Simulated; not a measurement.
Reactions of BH4NS (`NBS`).

Isolated molecules relaxed with PBE0-D4/def2-TZVP; ΔE leaves out vibrations. CCSD(T)/CBS adds triple-zeta CCSD(T) − MP2 to the extrapolated MP2 energy (def2 sets, frozen cores). This one scheme is used for every species, atoms too. DFT in def2-TZVPP. No spin–orbit coupling; open shells (•) take unrestricted orbitals. Spin–orbit coupling would lower the free atoms: a little for B, S. Bonds to Br are less sure, by a few kJ/mol each and by 10 to 20 or more in all where they break to atoms, as the def2 sets lack core-valence functions. Scalar relativity is left out up to krypton. Each species was taken in one conformer, which may not be the lowest.

```csv
reaction,B2PLYP (kJ/mol),ωB97X-V (kJ/mol),PBE0-D4 (kJ/mol),ωB97M-V (kJ/mol),CCSD(T)/CBS(def2) (kJ/mol)
`NBS` → B• + 4 H• + N• + S•,2440,2472,2467,2481,2450
`NBS` + `[SiH3]`• → `N[B]S`• + SiH₄,63,63,63,65,63
`NBS` + `CBC` → `CB(C)BN` + H₂S,98,94,94,96,94
`NBS` + CH₃OH → `COBS` + NH₃,-15,-14,-10,-14,-15
`NBS` + `N=CO` → `NB/N=C/O` + H₂S,-5,-2,0,-4,-1
`NBS` + `N[SiH](O)F` → `O[SiH](F)NBS` + NH₃,8,7,6,7,4
`NBS` + `BS` → `BSBS` + NH₃,63,63,58,64,56
`NBS` + HBr → `NBBr` + H₂S,-17,-16,-14,-17,-19
`NBS` + `[OH][AlH][Cl]` → `SB[O][AlH][Cl]` + NH₃,-10,-8,-6,-7,-11
`NBS` + `F[C](F)F`• → `N[B]S`• + `FC(F)F`,-2,2,-5,-2,-9
```

Largest T1 diagnostic: 0.015, for `BSBS`.

Wall times of runs on species here (2 to 14 atoms): PBE0-D4/def2-TZVPP single point (22 runs), 0.25 to 8.5 s each; PBE0-D4/def2-TZVP vibrational analysis (20 runs), 2.9 s to 3.2 min each. They ran on 2 to 4 threads of various AMD EPYC, Arm Neoverse and Intel Xeon processors (where recorded). Some hosts were shared with other jobs. The program was a development build.
